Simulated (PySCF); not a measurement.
ClMg, doublet, at a GFN2-xTB geometry (such geometries of metal compounds can be far from the true shape) (the spin is typed, not shown lowest); PySCF with M062X/6-31G*, C-PCM(n-hexane).

Here is a job for PySCF.
```python
from pyscf import gto, scf, dft, solvent

mol = gto.Mole()
mol.atom = '''
    Mg   -0.00000000   -0.00000000   -1.26784660
    Cl    0.00000000    0.00000000    0.89495054
'''
mol.basis = '6-31g*'
mol.spin = 1
mol.verbose = 4
mol.build()

mf = dft.UKS(mol)
mf.xc = 'm062x'
mf = mf.PCM()
mf.with_solvent.method = 'C-PCM'
mf.with_solvent.eps = 1.8819
mf.kernel()
mf.analyze()
```

The log (banner, timings and long lists left out):

```
PySCF version 2.14.0

[INPUT] verbose = 4
[INPUT] num. atoms = 2
[INPUT] num. electrons = 29
[INPUT] charge = 0
[INPUT] spin (= nelec alpha-beta = 2S) = 1
[INPUT] symmetry False subgroup None
[INPUT] Mole.unit = angstrom
[INPUT] Symbol           X                Y                Z      unit          X                Y                Z       unit  Magmom
[...]
nuclear repulsion = 49.9132114756172
number of shells = 16
number of NR pGTOs = 102
number of NR cGTOs = 36
basis = 6-31g*
ecp = {}

******** <class 'pyscf.solvent._attach_solvent.PCMUKS'> ********
method = PCMUKS
initial guess = minao
damping factor = 0
level_shift factor = 0
DIIS = <class 'pyscf.scf.diis.CDIIS'>
diis_start_cycle = 1
diis_space = 8
diis_damp = 0
SCF conv_tol = 1e-09
SCF conv_tol_grad = None
SCF max_cycles = 50
direct_scf = True
direct_scf_tol = 1e-13
number electrons alpha = 15  beta = 14
XC library pyscf.dft.libxc version 7.1.2
    S. Lehtola, C. Steigemann, M. J. T. Oliveira, and M. A. L. Marques,  SoftwareX 7, 1–5 (2018)
XC functionals = m062x
    Y. Zhao and D. G. Truhlar,  Theor. Chem. Acc. 120, 215 (2008)
    Y. Zhao and D. G. Truhlar,  Theor. Chem. Acc. 120, 215 (2008)
radial grids:
    Treutler-Ahlrichs [JCP 102, 346 (1995); DOI:10.1063/1.469408] (M4) radial grids

becke partition: Becke, JCP 88, 2547 (1988); DOI:10.1063/1.454033
pruning grids: <function nwchem_prune>
grids dens level: 3
symmetrized grids: False
atomic radii adjust function: <function treutler_atomic_radii_adjust>
small_rho_cutoff = 0
******** <class 'pyscf.solvent.pcm.PCM'> (In testing) ********

WARN: PCM is an experimental feature. It is still in testing.
Features and APIs may be changed in the future.

lebedev_order = 29 (302 grids per sphere)
eps = 1.8819
frozen = False
Set gradient conv threshold to 3.16228e-05
tot grids = 37464
PCM E_diel = -0.000542554151312449
Solvent Energy = -0.000542554151312449
init E= -660.287796788082

PCM E_diel = -0.0134955483824692
Solvent Energy = -0.0134955483824692
cycle= 1 E= -660.222925878996  delta_E= 0.0649  |g|= 0.189  |ddm|= 0.93
PCM E_diel = -0.0037200909501247
Solvent Energy = -0.0037200909501247
cycle= 2 E= -660.229792666903  delta_E= -0.00687  |g|= 0.183  |ddm|= 0.595
PCM E_diel = -0.00729978462994019
Solvent Energy = -0.00729978462994019
cycle= 3 E= -660.25510723772  delta_E= -0.0253  |g|= 0.0114  |ddm|= 0.261
PCM E_diel = -0.00697176375466878
Solvent Energy = -0.00697176375466878
cycle= 4 E= -660.255426967153  delta_E= -0.00032  |g|= 0.00461  |ddm|= 0.0559
[...]
converged SCF energy = -660.255477142523  <S^2> = 0.75058675  2S+1 = 2.0005867
[...]
**** SCF Summaries ****
Total Energy =                        -660.255477142523318
Nuclear Repulsion Energy =              49.913211475617182
One-electron Energy =                -1015.211843528263898
Two-electron Energy =                  305.050097615734671
Two-electron Coulomb Energy =          349.827766517810232
DFT Exchange-Correlation Energy =      -44.777668902075533
**** MO energy ****
                             alpha | beta                alpha | beta
[...]
To work with the spin densities directly, `use mulliken_meta_spin()` only printing them here.

 ** Mulliken spin pop alpha/beta on meta-lowdin orthogonal AOs **
 ** Mulliken Spin Density (per AO)  **
spin_pop of  0 Mg 1s        0.00000
spin_pop of  0 Mg 2s        0.00003
spin_pop of  0 Mg 3s        0.78826
spin_pop of  0 Mg 4s        0.00133
spin_pop of  0 Mg 2px      -0.00001
spin_pop of  0 Mg 2py      -0.00001
spin_pop of  0 Mg 2pz       0.00005
spin_pop of  0 Mg 3px      -0.00228
spin_pop of  0 Mg 3py      -0.00228
spin_pop of  0 Mg 3pz       0.05977
spin_pop of  0 Mg 4px       0.00023
spin_pop of  0 Mg 4py       0.00023
spin_pop of  0 Mg 4pz       0.00138
spin_pop of  0 Mg 3dxy      0.00000
spin_pop of  0 Mg 3dyz      0.00040
spin_pop of  0 Mg 3dz^2     0.00133
spin_pop of  0 Mg 3dxz      0.00040
spin_pop of  0 Mg 3dx2-y2    0.00000
spin_pop of  1 Cl 1s       -0.00000
spin_pop of  1 Cl 2s        0.00000
spin_pop of  1 Cl 3s        0.02120
spin_pop of  1 Cl 4s        0.01434
spin_pop of  1 Cl 2px       0.00000
spin_pop of  1 Cl 2py       0.00000
spin_pop of  1 Cl 2pz       0.00000
spin_pop of  1 Cl 3px       0.00178
spin_pop of  1 Cl 3py       0.00178
spin_pop of  1 Cl 3pz       0.10654
spin_pop of  1 Cl 4px      -0.00016
spin_pop of  1 Cl 4py      -0.00016
spin_pop of  1 Cl 4pz       0.00539
spin_pop of  1 Cl 3dxy      0.00000
spin_pop of  1 Cl 3dyz      0.00003
spin_pop of  1 Cl 3dz^2     0.00037
spin_pop of  1 Cl 3dxz      0.00003
spin_pop of  1 Cl 3dx2-y2   -0.00000
 ** Mulliken Spin Density (per atom)  **
spin density of  0 Mg =      0.84885
spin density of  1 Cl =      0.15115
 ** Mulliken pop alpha/beta on meta-lowdin orthogonal AOs **
 ** Mulliken pop       alpha | beta **
[...]
In total            15.00000 | 14.00000
 ** Mulliken atomic charges   ( Nelec_alpha | Nelec_beta ) **
charge of  0Mg =      0.79633  (     6.02626      5.17741 )
charge of  1Cl =     -0.79633  (     8.97374      8.82259 )
Dipole moment(X, Y, Z, Debye): -0.00000,  0.00000, -3.85520
```
